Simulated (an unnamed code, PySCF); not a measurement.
Gas-phase reaction R1 → P1 + P2, each structure at its B3LYP-D3(BJ)/def2-TZVP stationary point, reached from a drawn start (curvature not checked).
R1, BrH5OSi (SMILES O.[SiH3]Br) (charge 0, multiplicity 1):
```xyz
8

Si    -0.0284    -0.0444     1.0201
Br     0.0765    -0.1271     3.2771
H      1.3713    -0.0236     0.5616
H     -0.7496     1.1962     0.6961
H     -0.7434    -1.2611     0.6050
O     -0.2334     0.0622    -1.7652
H      0.1193     0.8656    -2.1630
H      0.1878    -0.6678    -2.2318
```
P1: HBr (SMILES Br), charge 0, multiplicity 1.
P2: H4OSi (SMILES O[SiH3]), charge 0, multiplicity 1.

P less R. No zero-point or thermal terms; no spin–orbit coupling. One arrangement of each flexible species, with no search for the lowest. No counterpoise correction.

Frozen-core correlation throughout. In cc and def2 sets filled d and f shells under p-block atoms count as core.

The values were computed with the unnamed code (Gaussian basis) for Hartree–Fock, density functionals and correlated methods; PySCF for the D3/D4 terms. All values are computed, each at the level named.

The comparison value is 23.5 kJ/mol (CCSD(T)/def2-QZVPPD). It is a level with limits of its own, not the exact answer.

Order these levels by how close they come to the comparison value for the reaction energy, closest first: BHLYP/def2-TZVPPD, PBE-D3(BJ)/def2-TZVPPD, PBE/def2-TZVPPD, PBE0-D4/def2-TZVPPD, HF/def2-TZVPPD. Give each level's value less the comparison value.

PBE/def2-TZVPPD (6.1 kJ/mol), BHLYP/def2-TZVPPD (-8.0 kJ/mol), PBE0-D4/def2-TZVPPD (9.9 kJ/mol), PBE-D3(BJ)/def2-TZVPPD (11.4 kJ/mol), HF/def2-TZVPPD (-15.5 kJ/mol)

The unnamed code is an electronic-structure program.
